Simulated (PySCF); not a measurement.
Isomers of C4H8O3S.

All values: PBE0/pcSseg-1 (PySCF) at GFN2-xTB geometries, gas phase, one conformer each.

(1) Rank by the highest IAO charge on any atom, highest value first.
A. `[CH3:1][C@@H:2]1[CH2:3][CH2:4][O:5][S:6]1(=[O:7])=[O:8]` with C1–C2–C3–C4 -137°, C2–C3–C4–O5 44°, C3–C4–O5–S6 -50°, C4–O5–S6–O7 152° (3-methyl-1,2-oxathiolane 2,2-dioxide)
B. `[CH3:1][S@:2](=[O:3])[CH2:4][CH2:5][C:6](=[O:7])[OH:8]` with C1–S2–C4–C5 151°, S2–C4–C5–C6 58°, C4–C5–C6–O7 -10°, C5–C6–O8–H 177°
C. `[CH3:1]/[CH:2]=[CH:3]/[CH2:4][S:5](=[O:6])(=[O:7])[OH:8]` with C2–C3–C4–S5 -103°, C3–C4–S5–O6 72°, C4–S5–O8–H -125°
D. `[CH2:1]=[C:2]([O:3][CH3:4])[S:5]([CH3:6])(=[O:7])=[O:8]` with C1–C2–O3–C4 6°, C1–C2–S5–C6 135°
E. `[CH3:1][C+:2]([CH3:3])[CH2:4][S:5](=[O:6])(=[O:7])[O-:8]` with C1–C2–C4–S5 -85°

(2) Rank by the lowest IAO charge on any atom, lowest value first.
A. `[CH3:1][C+:2]([CH3:3])[CH2:4][S:5](=[O:6])(=[O:7])[O-:8]` with C1–C2–C4–S5 -85°
B. `[CH3:1][S@:2](=[O:3])[CH2:4][CH2:5][C:6](=[O:7])[OH:8]` with C1–S2–C4–C5 151°, S2–C4–C5–C6 58°, C4–C5–C6–O7 -10°, C5–C6–O8–H 177°
C. `[CH3:1]/[CH:2]=[CH:3]/[CH2:4][S:5](=[O:6])(=[O:7])[OH:8]` with C2–C3–C4–S5 -103°, C3–C4–S5–O6 72°, C4–S5–O8–H -125°

(3) Rank by the highest Hirshfeld charge on any atom, highest value first.
A. `[CH3:1][S@:2](=[O:3])[CH2:4][CH2:5][C:6](=[O:7])[OH:8]` with C1–S2–C4–C5 151°, S2–C4–C5–C6 58°, C4–C5–C6–O7 -10°, C5–C6–O8–H 177°
B. `[CH3:1][C+:2]([CH3:3])[CH2:4][S:5](=[O:6])(=[O:7])[O-:8]` with C1–C2–C4–S5 -85°
C. `[CH2:1]=[C:2]([O:3][CH3:4])[S:5]([CH3:6])(=[O:7])=[O:8]` with C1–C2–O3–C4 6°, C1–C2–S5–C6 135°

## Answers

(1) E (+2.220 e), C (+2.148 e), A (+2.113 e), D (+1.998 e), B (+1.111 e).

(2) B (-0.914 e), C (-0.882 e), A (-0.863 e).

(3) B (+0.547 e), C (+0.511 e), A (+0.342 e).

All values together:

```tsv
SMILES	μ (D)	HOMO (eV)	LUMO (eV)	lowest IAO charge (e)	highest IAO charge (e)	lowest Hirshfeld charge (e)	highest Hirshfeld charge (e)
C[C@@H]1CCOS1(=O)=O	5.64	-8.62	0.91	-0.872 (O)	+2.113 (S)	-0.312 (O)	+0.552 (S)
C[S@](=O)CCC(=O)O	3.31	-6.43	0.14	-0.914 (O)	+1.111 (S)	-0.365 (O)	+0.342 (S)
C/C=C/CS(=O)(=O)O	3.47	-7.66	-0.30	-0.882 (O)	+2.148 (S)	-0.322 (O)	+0.556 (S)
C=C(OC)S(C)(=O)=O	5.45	-7.58	-0.30	-0.895 (O)	+1.998 (S)	-0.326 (O)	+0.511 (S)
C[C+](C)CS(=O)(=O)[O-]	6.43	-8.01	-3.15	-0.863 (O)	+2.220 (S)	-0.295 (O)	+0.547 (S)
```

Conformers: `[CH3:1][C@@H:2]1[CH2:3][CH2:4][O:5][S:6]1(=[O:7])=[O:8]` with C1–C2–C3–C4 -137°, C2–C3–C4–O5 44°, C3–C4–O5–S6 -50°, C4–O5–S6–O7 152°; `[CH3:1][S@:2](=[O:3])[CH2:4][CH2:5][C:6](=[O:7])[OH:8]` with C1–S2–C4–C5 151°, S2–C4–C5–C6 58°, C4–C5–C6–O7 -10°, C5–C6–O8–H 177°; `[CH3:1]/[CH:2]=[CH:3]/[CH2:4][S:5](=[O:6])(=[O:7])[OH:8]` with C2–C3–C4–S5 -103°, C3–C4–S5–O6 72°, C4–S5–O8–H -125°; `[CH2:1]=[C:2]([O:3][CH3:4])[S:5]([CH3:6])(=[O:7])=[O:8]` with C1–C2–O3–C4 6°, C1–C2–S5–C6 135°; `[CH3:1][C+:2]([CH3:3])[CH2:4][S:5](=[O:6])(=[O:7])[O-:8]` with C1–C2–C4–S5 -85°.

Cost: 5 timed runs behind this (PBE0/pcSseg-1 NMR shielding; inputs of 16 atoms) took 24 to 46 s of wall time each (median 26 s), on one thread of various AMD EPYC and Arm Neoverse processors (where recorded). Some hosts were shared with other jobs.
